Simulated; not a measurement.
The numbers below are computed, except where a source is named.
Exchange energies: the exact (Fock) value of the Kohn-Sham orbitals and density-functional approximations, as 100 (|E| - |E exact|)/|E exact|, negative where the magnitude is too small. Species: Cd2+ [Kr] 4d10; Rg [Rn] 5f14 6d10 7s1; In+ [Kr] 4d10 5s2; Rn3+ [Hg] 6p3. Level of theory: non-relativistic Kohn-Sham, PBE, spin-polarised, spherical densities, point nucleus (a radial shooting solver on a logarithmic mesh with Libxc functionals). Every spin shell is full or empty, so the densities are truly spherical. Functionals are evaluated on that one density, not self-consistently.

functional	Cd2+	Rg	In+	Rn3+
exact (hartree)	-148.488	-586.915	-153.542	-386.539
LDA	-4.95	-3.29	-4.87	-3.72
B88	+0.01	+0.02	+0.05	+0.03
PBEsol	-2.31	-1.60	-2.26	-1.78
PW91	-0.03	+0.01	+0.02	+0.01
PW86	-0.19	-0.52	-0.15	-0.45
AM05	-4.60	-3.15	-4.54	-3.54
B86b	-0.02	-0.05	+0.02	-0.04
G96	+0.33	+0.45	+0.36	+0.43
EV93	-0.27	-0.61	-0.26	-0.56
APBE	+0.30	+0.15	+0.34	+0.19
TPSS	-0.28	-0.52	-0.26	-0.48
SCAN	+0.17	-0.06	+0.19	+0.02
TASK	-2.25	-1.62	-2.24	-1.79

Cost: 4 timed runs behind this took 0.22 to 0.41 s of wall time each, on one thread (processor not recorded).
